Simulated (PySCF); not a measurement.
Isomers of C8H8O2, one GFN2-xTB conformer each. Single-point energies are computed at PBE0/pcSseg-1 (PySCF, gas phase, no added dispersion term), electronic only.

Problem. Rank them by PBE0/pcSseg-1 energy, lowest first (kcal/mol).
A. `[CH2:1]=[C:2]=[C:3]([CH2:4][C:5]#[C:6][CH3:7])[C:8](=[O:9])[OH:10]` with C2–C3–C4–C5 88°, C2–C3–C8–O9 173°, C3–C8–O10–H 180°
B. `[CH3:1][c:2]1[c:3]([CH:4]2[CH2:5][CH2:6]2)[c:7](=[O:8])[c:9]1=[O:10]` with C2–C3–C4–C5 148°
C. `[CH3:1][O:2][c:3]1[cH:4][cH:5][c:6]([CH:7]=[O:8])[cH:9][cH:10]1` with C1–O2–C3–C4 0°, C5–C6–C7–O8 0°
D. `[O:1]=[C:2]1[CH:3]=[C:4]([CH:5]2[CH2:6][CH2:7]2)[C:8](=[O:9])[CH2:10]1` with C3–C4–C5–C6 35°
E. `[CH:1]#[C:2]/[CH:3]=[CH:4]/[C:5](=[O:6])[C:7](=[CH2:8])[O:9][CH3:10]` with C3–C4–C5–O6 0°, C4–C5–C7–C8 180°, C5–C7–O9–C10 180°
F. `[CH3:1][C:2]#[C:3][CH2:4][C:5]1=[CH:6][O:7][CH:8]=[CH:9][O:10]1` with C3–C4–C5–C6 1°
G. `[CH2:1]=[C:2]=[C:3]([C:4]#[C:5][CH2:6][CH3:7])[C:8](=[O:9])[OH:10]` with C2–C3–C8–O9 0°, C3–C8–O10–H 180°
H. `[CH2:1]=[C:2]1[CH:3]=[CH:4]/[C:5]1=[CH:6]/[O:7][C:8]([CH3:9])=[O:10]` with C5–C6–O7–C8 180°, C6–O7–C8–C9 180°
I. `[CH2:1]=[C:2]=[C:3]([C:4]#[C:5][CH3:6])[CH2:7][C:8](=[O:9])[OH:10]` with C2–C3–C7–C8 107°, C3–C7–C8–O9 -88°, C7–C8–O10–H -176°

Solution. C (0.0), D (12.9), B (30.5), H (45.7), A (56.5), I (57.4), G (57.7), E (73.0), F (75.9).

As drawn, the lowest has an aromatic ring and a C=O bond, which the highest lacks; the highest has a C≡C bond and a C=C bond outside aromatic rings, which the lowest lacks. Neighbours under 2.5 kcal/mol apart (C=C=C(CC#CC)C(=O)O and C=C=C(C#CC)CC(=O)O; C=C=C(C#CC)CC(=O)O and C=C=C(C#CCC)C(=O)O) can change places with a better method, another conformer or zero-point energy. GFN2-xTB itself gives, in the same order: 0.0, 12.4, 35.0, 40.3, 53.0, 53.1, 53.3, 68.0, 45.7. Both levels put the same isomer lowest; measured from each level's own lowest isomer, the values differ by up to 30.2 kcal/mol (CC#CCC1=COC=CO1: 45.7 against 75.9).

Problem. Which frontier levels, dipoles and rotational constants go with these structures?

Solution. 
| SMILES | HOMO (eV, PBE0/pcSseg-1) | LUMO (eV) | dipole (D) | A, B, C (MHz) |
| --- | --- | --- | --- | --- |
| COc1ccc(C=O)cc1 | -6.92 | -1.57 | 4.10 | 4207, 722.1, 618.7 |
| O=C1C=C(C2CC2)C(=O)C1 | -7.31 | -2.60 | 3.00 | 2228, 1017, 741.6 |
| Cc1c(C2CC2)c(=O)c1=O | -6.87 | -1.73 | 5.97 | 2198, 1065, 763.6 |
| C=C1C=C/C1=C/OC(C)=O | -6.58 | -1.05 | 1.75 | 3224, 711.5, 585.0 |
| C=C=C(CC#CC)C(=O)O | -7.16 | -1.17 | 2.30 | 1721, 808.9, 652.3 |
| C=C=C(C#CC)CC(=O)O | -6.66 | -0.64 | 2.10 | 1317, 1077, 649.1 |
| C=C=C(C#CCC)C(=O)O | -6.89 | -1.46 | 2.10 | 2040, 734.7, 545.8 |
| C#C/C=C/C(=O)C(=C)OC | -7.13 | -2.55 | 3.32 | 2634, 667.6, 534.4 |
| CC#CCC1=COC=CO1 | -5.47 | 0.04 | 0.71 | 3550, 667.0, 565.5 |

Run times: 9 timed runs behind this (PBE0/pcSseg-1 NMR shielding; inputs of 18 atoms) took 30 to 63 s of wall time each (median 38 s), on one thread of Arm Neoverse V2 or Intel Xeon Platinum 8488C (where recorded). Some hosts were shared with other jobs, which can slow a run.
